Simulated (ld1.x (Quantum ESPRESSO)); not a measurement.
**Pr: excitation energies, all-electron against ultrasoft**

* Element: Pr (Z = 59)
* Generator: ld1.x (Quantum ESPRESSO) 7.5
* Type: ultrasoft
* Functional: PBEsol
* Relativity: fully relativistic
* Frozen core: [Kr] 4d10 4f2
* Valence charge: 11
* Reference configuration: 5s2 5p6 5d1 6s0.5 6p0 (charge +1.5)
* Partial waves: 5s (bound): rcut 2.25, rcutus 2.40 bohr; 6s (bound): rcut 2.25, rcutus 2.40 bohr; 5p (bound): rcut 2.65, rcutus 2.95 bohr; 6p (bound, empty): rcut 2.65, rcutus 2.95 bohr; 5d (bound): rcut 3.00, rcutus 3.80 bohr; 5d channel at -0.55 Ry: rcut 3.00, rcutus 3.80 bohr; 5f channel at 0.4 Ry: rcut 3.50, rcutus 3.85 bohr; 5f channel at 3 Ry: rcut 3.50, rcutus 3.85 bohr
* Local potential: all-electron potential smoothed inside 3.05 bohr (lloc = -1)
* Core correction: Bessel-smoothed model core inside 2.40 bohr
* Augmentation charge: PSQ, inside the norm-conserving radii

Open shells are filled in proportion to 2j + 1 (rel_dist='average').

Energies are relative to the spin-unpolarised reference configuration 5s2 5p6 5d1 6s0.5 6p0; without spin polarisation the order of configurations can differ from experiment. Not all tests gave a result: test run stopped at test 4 of 7 (negative rho).

Its overlap operator is not positive definite in a basis up to 400 Ry (lowest eigenvalue s -0.43), so the file is unfit for use: the generalised eigenproblem breaks down once the basis is large enough, and its test numbers describe a broken file.

| valence configuration | charge | ΔE all-electron (eV) | error AE − PS (meV) |
| --- | --- | --- | --- |
| 5s2 5p6 5d1 6s2 6p0 | 0 | -11.160 | -5.1 |
| 5s2 5p6 5d1 6s1 6p0 | +1 | -4.959 | -1.3 |
| 5s2 5p6 5d1 6s0 6p0 | +2 | 6.254 | -3.2 |

Levels in the configuration 5s2 5p6 5d1 6s1 6p0:

| level | all-electron (eV) | pseudo (eV) |
| --- | --- | --- |
| 5s j=1/2 | -48.136 | -48.145 |
| 5p j=1/2 | -32.057 | -32.064 |
| 5p j=3/2 | -29.041 | -29.053 |
| 5d j=3/2 | -8.747 | -8.757 |
| 5d j=5/2 | -8.501 | -8.511 |
| 6s j=1/2 | -8.651 | -8.647 |

ld1.x printed “convergence not achieved” for 3 of the counted tests; their residual had stalled under 1e-8, short of the target of 1e-14.

The ghost test of this file was not conclusive.

Timing: the calculation behind this took 4.3 s (wall time) on one thread (processor not recorded).
